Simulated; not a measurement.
Harmonic frequencies (cm⁻¹) at PBE0-D4/def2-TZVP from the program: 77, 129, 288, 329, 473, 495, 649, 828, 830, 1932, 1955, 1963.

Q: Which molecule is it?
A. `FB1OC=CO1`
B. `OB1N=CO1`
C. `[F][SbH][AlH2]`
D. `[F][AlH][SbH2]`

A: D.

Wall times of runs on species here: PBE0-D4/def2-TZVP vibrational analysis (4 runs), 38 s to 2.3 min each. They ran on 2 threads of various Arm Neoverse and Intel Xeon processors. Shared hosts; development build.
